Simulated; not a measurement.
Values are calculated unless marked as measured or tabulated.
All-electron atom: S III in [Ne] 3s2 3p2.

Code: a radial shooting solver on a logarithmic mesh with Libxc functionals. Model: non-relativistic Kohn-Sham, BLYP, spin-polarised, spherical densities, point nucleus; open shells are filled with parallel spins first.

Energy parts (eV):
| part | energy |
|---|---|
| total | -10800.222 |
| kinetic | 10788.128 |
| electron-nucleus | -25355.199 |
| Hartree | 4445.296 |
| exchange-correlation | -678.447 |

Orbitals (lengths in bohr, moments of r in powers of bohr; <r^-3> diverges for s and p1/2; r(max) is where P^2 peaks):
1s up: occ. 1; eigenvalue (eV) -2425.411; r(max) 0.06371; <1/r> 15.56; <r^2> 0.01273
1s down: occ. 1; eigenvalue (eV) -2425.055; r(max) 0.06371; <1/r> 15.56; <r^2> 0.01272
2s up: occ. 1; eigenvalue (eV) -235.9314; r(max) 0.3898; <1/r> 3.047; <r^2> 0.2754
2s down: occ. 1; eigenvalue (eV) -235.5978; r(max) 0.3900; <1/r> 3.046; <r^2> 0.2751
2p up: occ. 3; eigenvalue (eV) -182.3499; r(max) 0.3255; <1/r> 2.957; <r^2> 0.2448; <r^-3> 80.79
2p down: occ. 3; eigenvalue (eV) -181.8822; r(max) 0.3259; <1/r> 2.956; <r^2> 0.2445; <r^-3> 80.70
3s up: occ. 1; eigenvalue (eV) -40.0640; r(max) 1.368; <1/r> 0.8739; <r^2> 2.847
3s down: occ. 1; eigenvalue (eV) -37.6177; r(max) 1.363; <1/r> 0.8719; <r^2> 2.903
3p up: occ. 2; eigenvalue (eV) -28.7499; r(max) 1.486; <1/r> 0.7700; <r^2> 3.579; <r^-3> 7.584
3p down: occ. 0; eigenvalue (eV) -26.4513; r(max) 1.491; <1/r> 0.7585; <r^2> 3.758; <r^-3> 7.415
3d up: occ. 0; eigenvalue (eV) -13.6799; r(max) 1.833; <1/r> 0.5332; <r^2> 6.569; <r^-3> 0.3675
3d down: occ. 0; eigenvalue (eV) -12.0707; r(max) 1.970; <1/r> 0.4970; <r^2> 7.854; <r^-3> 0.3187
4s up: occ. 0; eigenvalue (eV) -11.9443; r(max) 3.622; <1/r> 0.3437; <r^2> 17.40

The highest occupied level is 3p up at -28.750 eV. The spin density at the nucleus is -0.1412 e/bohr^3 (1s -0.2226, 2s 0.1103, 3s -0.0289), a Fermi contact field of -7.4 T. The density falls to 0.001 e/bohr^3 at r = 3.39 bohr.

Time and hardware: the calculation behind this took 0.12 s of wall time on one thread (processor not recorded).
